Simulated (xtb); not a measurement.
The xtb input:
```
$ xtb mol.xyz --gfn 2 --vipea --json

# file mol.xyz
2

Cl    -0.00000000    -0.00000000    -0.07094563
H      0.00000000     0.00000000     1.20607566
```

### Question
Predict the vertical electron affinity (with the method's empirical shift) from xtb with GFN2-xTB.

### Answer
-5.70 eV. The negative sign means that the anion lies above the neutral molecule: the extra electron isn't bound, and only the method's small basis holds it on the molecule. The value is therefore no measurable electron affinity.

### Question
Give the vertical ionisation energy (with the method's empirical shift) at the level GFN2-xTB.

### Answer
11.96 eV
